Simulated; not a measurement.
System: BPH6, charge 0, singlet. BPH6 (SMILES B.P).
B3LYP-D3(BJ)/def2-TZVP minimum from the program:
```xyz
8

B      0.4472     1.0709     0.7449
H      1.5909     0.7859     0.9979
H      0.3181     2.0107     0.0011
H     -0.2889     1.0829     1.6995
P     -0.1786    -0.4276    -0.2975
H      0.4869    -0.7166    -1.5022
H     -1.5071    -0.4016    -0.7581
H     -0.1570    -1.7009     0.2993
```
Charge 0, spin multiplicity 1.

Total energies in cc-pV(D+d)Z, 14 correlated electrons, 6 frozen orbitals. UHF or UKS for unpaired electrons; spin-orbit terms are left out. Cores are frozen in correlated methods. No relativity.

```tsv
method	program	energy (Eh)	minus CCSDT(Q) (mEh)
HF	unnamed code	-368.88384	304.15
MP2	unnamed code	-369.13199	56.00
CCSD	unnamed code	-369.17902	8.98
CCSD(T)	unnamed code	-369.18660	1.39
CCSDT(Q)	unnamed code	-369.18799	0.00
```

Rough core times of the program's runs on a shared machine: CCSD(T) under 20 s, CCSDT(Q) 80 s.
